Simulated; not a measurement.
Consider the ligand exchange at a B–C bond: `C#CB(F)F` + `O[SiH3]` → `FB(F)O[SiH3]` + `C#C`.

Calculated with an electronic-structure code (gas phase, PBE0-D4/def2-TZVP geometries, no zero-point term in ΔE). CCSD(T)/CBS is the MP2 limit (def2-TZVPP, def2-QZVPP) plus CCSD(T) − MP2 in def2-TZVPP, frozen cores. This one scheme is used for every species. Functionals use def2-TZVPP. HSE06 is defined as in plane-wave codes. Each species was taken in one conformer, which may not be the lowest.

```csv
level,ΔE (kJ/mol),difference from CCSD(T)/CBS
revPBE-D4,-76.9,14.4
PBE0-D4,-85.8,5.5
r2SCAN0-D4,-92.8,-1.5
HSE06-D4,-85.5,5.8
CAM-B3LYP-D4,-95.2,-3.9
ωB97M-V,-91.9,-0.6
r2SCAN,-87.2,4.1
r2SCANh,-89.3,2.0
r2SCAN0,-92.4,-1.1
RPA@PBE/def2-TZVPP,-89.1,2.2
HF/def2-SVP,-115.0,-23.7
CCSD/def2-SVP,-107.4,-16.1
CCSD(T)/def2-SVP,-105.1,-13.8
SCS-MP2/def2-TZVPP,-91.1,0.2
MP2/def2-QZVPP,-89.2,2.1
CCSD/CBS(def2),-94.2,-2.9
CCSD(T)/CBS,-91.3,0
```

(1) What do rigid-rotor, harmonic-oscillator terms from PBE0-D4/def2-TZVP frequencies (298.15 K, 1 bar) make of the CCSD(T)/CBS value? (Estimate.)

Largest T1 diagnostic among the species: 0.014.

Answers

(1) The program gave: ΔZPE = -0.6 kJ/mol, ΔH = -91.0 kJ/mol, ΔS = -9 J/(mol·K), ΔG = -88.3 kJ/mol. Modes under 50 cm⁻¹ make the entropy rough.

From PBE to PBE0 (25 % exact exchange), in def2-TZVPP and without D4, ΔE moves by −7.8 kJ/mol. Leaving LDA and LC-ωPBE aside and taking each functional with its dispersion term where it has one, the values, not all of them listed here, spread over 22.1 kJ/mol, from BHLYP-D4 to revPBE-D4. LDA lies −7.5 kJ/mol from PBE without D4.

CCSD(T)/CBS has its own doubt, a few kJ/mol and more with outer-core shells, so smaller differences from it don't rank the levels.

Wall-clock times of runs on species here (4 to 8 atoms): revPBE-D4/def2-TZVPP single point (4 runs), 0.3 to 1.3 s each; BHLYP-D4/def2-TZVPP single point (4 runs), 0.4 to 2 s each; B3LYP-D4/def2-TZVPP single point (4 runs), 0.45 to 2.8 s each; B97M-V/def2-TZVPP single point (4 runs), 0.85 to 4.2 s each; PBE0-D4/def2-TZVP relaxation (4 runs), 2.4 to 98 s each; PBE0-D4/def2-TZVP vibrational analysis (4 runs), 6 to 67 s each. They ran on 2 threads (processor not recorded). The program was a development build.
